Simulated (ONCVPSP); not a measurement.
## Pseudopotential generation for Cr: ONCV, PW91, fully relativistic.

Cr (Z = 24), optimised norm-conserving Vanderbilt (ONCV), made with ONCVPSP 4.0.1 (PW91, fully relativistic). Core [Ar], reference 3d4.5 (charge +1.5). Waves: s scattering state at 0.39 Ha: rc 1.45 bohr, ncon 5, nbas 10, qcut 5.2 1/bohr, 2 projectors, debl 1.6 Ha; p scattering state at 0.4 Ha: rc 1.50 bohr, ncon 3, nbas 7, qcut 4.7 1/bohr, 2 projectors, debl 1.3 Ha; 3d: rc 1.45 bohr, ncon 4, nbas 9, qcut 10.3 1/bohr, 2 projectors, debl 3.8 Ha; f scattering state at 0.2 Ha: rc 1.45 bohr, ncon 4, nbas 8, qcut 8.7 1/bohr, 3 projectors, debl 2.5 Ha. Local part: polynomial inside 1.40 bohr (lpopt 5, dvloc0 1 Ha). Core correction: Teter function fitted to the true core (icmod 2), fcfact 0.2.

Open shells are filled in proportion to 2j + 1.

All-electron outer shells of the reference configuration (PW91, scalar-relativistic, ld1.x):

```csv
shell,level (eV),outermost node (bohr),outermost maximum (bohr)
3d,-15.97,–,0.83
```

**Question.** Does the generator finish with these settings?

**Answer.** No. ONCVPSP 4.0.1 stopped with "optimize: ERROR ps0norm > uunorm, code will stop": the continuity conditions at rc already need more norm inside rc than the all-electron wave has, so norm conservation cannot be met. It happened in the s channel.

Timing: the ONCVPSP run behind this lasted 0.46 s of wall time on one thread (processor not recorded).
